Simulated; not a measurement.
All-electron atom: At4+ in [Xe] 4f14 5d10 6s1 6p2 (not the ground configuration).

Calculated with a radial shooting solver on a logarithmic mesh with Libxc functionals: scalar-relativistic Kohn-Sham, LDA (Slater exchange, Perdew-Wang correlation), spin-polarised, spherical densities, finite nucleus; open shells are filled with parallel spins first (spin-orbit coupling, left out, can overturn this in heavy ions); Fermi nuclear charge, rms radius 5.5391 fm.

Energy parts (Ry):
part                        energy
total                  -45687.9710
kinetic                 52143.8600
electron-nucleus      -114203.5149
Hartree                 17167.2340
exchange-correlation     -795.5500

Orbitals (lengths in bohr, moments of r in powers of bohr; <r^-3> diverges for s and p1/2; r(max) is where P^2 peaks):
orbital,occ.,eigenvalue (Ry),<r>,r(max),<r^-3>
1s up,1,-7043.255,0.01530,0.009311,-
1s down,1,-7043.247,0.01530,0.009311,-
2s up,1,-1279.785,0.06435,0.05437,-
2s down,1,-1279.781,0.06435,0.05437,-
2p up,3,-1089.905,0.05884,0.04556,34150
2p down,3,-1089.900,0.05884,0.04556,34150
3s up,1,-314.7049,0.1661,0.1534,-
3s down,1,-314.7000,0.1661,0.1534,-
3p up,3,-260.8085,0.1686,0.1542,8029
3p down,3,-260.8032,0.1686,0.1542,8029
3d up,5,-208.1237,0.1529,0.1257,952.2
3d down,5,-208.1189,0.1529,0.1257,952.2
4s up,1,-76.54573,0.3636,0.3436,-
4s down,1,-76.53802,0.3636,0.3436,-
4p up,3,-58.88085,0.3887,0.3637,2019
4p down,3,-58.87242,0.3887,0.3637,2019
4d up,5,-39.16477,0.4066,0.3685,213.8
4d down,5,-39.15549,0.4065,0.3685,213.8
4f up,7,-17.57908,0.4177,0.3270,45.04
4f down,7,-17.56914,0.4176,0.3270,45.05
5s up,1,-16.94898,0.7876,0.7352,-
5s down,1,-16.92834,0.7872,0.7352,-
5p up,3,-11.82417,0.8934,0.8185,414.1
5p down,3,-11.79766,0.8916,0.8184,415.3
5d up,5,-6.12686,1.110,0.9635,31.63
5d down,5,-6.07056,1.101,0.9610,32.20
6s up,1,-4.43425,1.802,1.658,-
6s down,0,-4.25571,1.792,1.642,-
6p up,2,-3.25667,2.143,1.966,67.00
6p down,0,-3.06586,2.158,1.957,66.74

The highest occupied level is 6p up at -44.309 eV. The configuration is held as typed, so some empty levels lie below it. The electron density at the nucleus is 3.79e+06 e/bohr^3 (large components only).

Timing: the run behind this took 0.28 s of wall time on one thread (processor not recorded).
